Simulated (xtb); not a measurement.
C₂H₆Cd, charge +1, quartet, geometry from GFN2-xTB of the parent state (such geometries of metal compounds can be far from the true shape) (a state made from the parent by changing its charge; the spin is typed, not shown lowest).

Here is a job for xtb.
```
$ xtb mol.xyz --gfn 1 --chrg 1 --uhf 3 --json

# file mol.xyz
9

Cd    -0.00835718     0.00677890    -0.00900274
C      1.72910751     0.26199186    -1.35527105
H      2.43873465    -0.55641231    -1.22735542
H      2.25222449     1.19548024    -1.14545569
H      1.42109834     0.27822144    -2.40093621
C     -1.68891978    -0.29459000     1.39856313
H     -2.21775363    -1.22344116     1.18258930
H     -2.40816231     0.52243229     1.33762517
H     -1.32612310    -0.34607892     2.42591211
```

### Question
What does this run give for the total energy, partial charges in atom order?

### Answer

```
Quantity                                                                                                    Value
-----------------------------  ----------------------------------------------------------------------------------
total energy                                                                                           -7.5115 Eh
partial charges in atom order  Cd1 0.69, C2 -0.10, H3 0.09, H4 0.08, H5 0.08, C6 -0.10, H7 0.08, H8 0.08, H9 0.09
```
